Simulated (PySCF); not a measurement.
Molecule: C₄H₅, net charge 0, doublet state. It need not be the lowest isomer of its formula. SMILES: CC1=[C]C1
Geometry: optimised at B3LYP-D3(BJ)/def2-TZVP (unnamed code).

Dispersion corrections to the total energy (kcal/mol) from the dftd3 and dftd4 libraries through PySCF: D3(BJ) without and D4 with the three-body term, each with the damping fitted for the functional named.

| functional | D3(BJ) | D4 |
|---|---|---|
| CAM-B3LYP | -2.46 | -2.59 |
| B2GP-PLYP | -1.88 | -1.29 |
| r2SCAN | -0.91 | (withheld) |
| BLYP | -7.06 | (withheld) |
| TPSS | -4.18 | -4.25 |
| B2PLYP | -2.57 | -2.18 |
| HF | (withheld) | -12.36 |

Q: Complete the blanks.

A: 
- r2SCAN, D4: -0.77
- BLYP, D4: -7.12
- HF, D3(BJ): -29.55
